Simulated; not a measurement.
The seaborgium ion Sg2+, configuration [Rn] 5f14 6d3 7s1. Method: Dirac Kohn-Sham, PBEsol, spin-unpolarised, spherical densities, point nucleus; open shells are shared between the two j in proportion to 2j + 1; speed of light set to 274.072 atomic units (2 times the physical value, a model run); computed with a radial shooting solver on a logarithmic mesh with Libxc functionals.

Unscreened Slater integrals over Kohn-Sham orbitals (hartree). Large and small components are both included.

F0(7s1/2,7s1/2): 0.29127
F0(7s1/2,6d5/2): 0.33659
G2(7s1/2,6d5/2): 0.085169
F0(7s1/2,6d3/2): 0.33761
G2(7s1/2,6d3/2): 0.082300
F0(7s1/2,6p3/2): 0.35528
G1(7s1/2,6p3/2): 0.028547
F0(6d5/2,6d5/2): 0.45125
F2(6d5/2,6d5/2): 0.24053
F4(6d5/2,6d5/2): 0.16060
F0(6d5/2,6d3/2): 0.45438
F2(6d5/2,6d3/2): 0.24218
G2(6d5/2,6d3/2): 0.24212
G4(6d5/2,6d3/2): 0.16169
F0(6d5/2,6p3/2): 0.51326
F2(6d5/2,6p3/2): 0.25763
G1(6d5/2,6p3/2): 0.30293
G3(6d5/2,6p3/2): 0.18953
F0(6d3/2,6d3/2): 0.45758
F2(6d3/2,6d3/2): 0.24395
F0(6d3/2,6p3/2): 0.51822
F2(6d3/2,6p3/2): 0.26197
G1(6d3/2,6p3/2): 0.31110
G3(6d3/2,6p3/2): 0.19458
F0(6p3/2,6p3/2): 0.61911
F2(6p3/2,6p3/2): 0.34013

The calculation behind this needed 0.3 s of wall time on one thread (processor not recorded).
